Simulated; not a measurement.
Reactions of CH₆SeSn, SMILES `C[Se][SnH3]`.

Isolated molecules relaxed with PBE0-D4/def2-TZVP; ΔE leaves out vibrations. CCSD(T)/CBS adds triple-zeta CCSD(T) − MP2 to the extrapolated MP2 energy (def2 sets, frozen cores). This one scheme is used for every species. Functionals use def2-TZVPP. def2 core potentials past Kr. For Br, Ge, Se, Sn outer-core shells are correlated without core-valence functions, which leaves a few kJ/mol of doubt a bond. Scalar relativity is left out up to krypton. Each species was taken in one conformer, which may not be the lowest.

```json
{"reaction": "`C[Se][SnH3]` + `C[O][Ge]([OH])([O]C)[O]C` → `C[O][Ge]([O]C)([O]C)[Se]C` + `[OH][SnH3]`", "B2PLYP (kcal/mol)": "8.0", "CCSD/CBS(def2) (kcal/mol)": "8.8", "ωB97X-V (kcal/mol)": "7.5", "CCSD(T)/CBS(def2) (kcal/mol)": "7.9"}
{"reaction": "`C[Se][SnH3]` + `OCO` → `OC[O][SnH3]` + `C[SeH]`", "B2PLYP (kcal/mol)": "15.5", "CCSD/CBS(def2) (kcal/mol)": "16.7", "ωB97X-V (kcal/mol)": "15.3", "CCSD(T)/CBS(def2) (kcal/mol)": "16.6"}
{"reaction": "`C[Se][SnH3]` + `N#CCBr` → `C[Se]CC#N` + `[Br][SnH3]`", "B2PLYP (kcal/mol)": "-15.6", "CCSD/CBS(def2) (kcal/mol)": "-15.9", "ωB97X-V (kcal/mol)": "-16.5", "CCSD(T)/CBS(def2) (kcal/mol)": "-15.6"}
{"reaction": "`C[Se][SnH3]` + `C=C=CF` → `C=C=[C](F)[SnH3]` + `C[SeH]`", "B2PLYP (kcal/mol)": "20.3", "CCSD/CBS(def2) (kcal/mol)": "21.7", "ωB97X-V (kcal/mol)": "20.0", "CCSD(T)/CBS(def2) (kcal/mol)": "21.2"}
{"reaction": "`C[Se][SnH3]` + `BF` → `C[Se]BF` + `[SnH4]`", "B2PLYP (kcal/mol)": "-1.2", "CCSD/CBS(def2) (kcal/mol)": "1.0", "ωB97X-V (kcal/mol)": "-1.4", "CCSD(T)/CBS(def2) (kcal/mol)": "0.5"}
{"reaction": "`C[Se][SnH3]` + `ClBCl` → `C[Se]B(Cl)Cl` + `[SnH4]`", "B2PLYP (kcal/mol)": "1.1", "CCSD/CBS(def2) (kcal/mol)": "2.6", "ωB97X-V (kcal/mol)": "0.5", "CCSD(T)/CBS(def2) (kcal/mol)": "1.6"}
{"reaction": "`C[Se][SnH3]` + `CCS` → `CC[S][SnH3]` + `C[SeH]`", "B2PLYP (kcal/mol)": "4.7", "CCSD/CBS(def2) (kcal/mol)": "4.8", "ωB97X-V (kcal/mol)": "4.2", "CCSD(T)/CBS(def2) (kcal/mol)": "4.5"}
{"reaction": "`C[Se][SnH3]` + `[CH3][Al]([SiH3])[Cl]` → `[SiH3][Al]([Cl])[SnH3]` + dimethyl selenide", "B2PLYP (kcal/mol)": "17.5", "CCSD/CBS(def2) (kcal/mol)": "18.0", "ωB97X-V (kcal/mol)": "17.4", "CCSD(T)/CBS(def2) (kcal/mol)": "17.9"}
{"reaction": "`C[Se][SnH3]` + `CCC(C)C` → `[SeH][SnH3]` + `CCC(C)CC`", "B2PLYP (kcal/mol)": "-0.1", "CCSD/CBS(def2) (kcal/mol)": "-1.1", "ωB97X-V (kcal/mol)": "-1.4", "CCSD(T)/CBS(def2) (kcal/mol)": "-0.9"}
{"reaction": "`C[Se][SnH3]` + `NC[Se][SiH3]` → `C[Se][Se][SiH3]` + `N[CH2][SnH3]`", "B2PLYP (kcal/mol)": "11.9", "CCSD/CBS(def2) (kcal/mol)": "12.5", "ωB97X-V (kcal/mol)": "12.5", "CCSD(T)/CBS(def2) (kcal/mol)": "12.3"}
```

Largest T1 diagnostic: 0.014, for `C=C=[C](F)[SnH3]`.

Wall times of runs on species here (4 to 21 atoms): PBE0-D4/def2-TZVPP single point (28 runs), 0.3 to 21 s each on 2 to 6 threads, plus one NVIDIA H100 GPU for 4 of the runs; wB97X-V/def2-TZVPP single point (28 runs), 0.95 to 19 s each on 2 to 6 threads, plus one NVIDIA H100 GPU for 4 of the runs; PBE0-D4/def2-TZVP relaxation (28 runs), 1.9 to 50 s each on 2 to 6 threads, plus one NVIDIA H100 GPU for 4 of the runs; CCSD(T)/def2-TZVPP single point (28 runs), 0.8 s to 4.3 min each on 2 to 6 threads, plus one NVIDIA H100 GPU for 4 of the runs; PBE0-D4/def2-TZVP vibrational analysis (19 runs), 2.1 s to 3 min each on 2 to 4 threads. They ran on various AMD EPYC, Arm Neoverse and Intel Xeon processors (where recorded). Some hosts and some GPUs were shared, and the program was a development build.
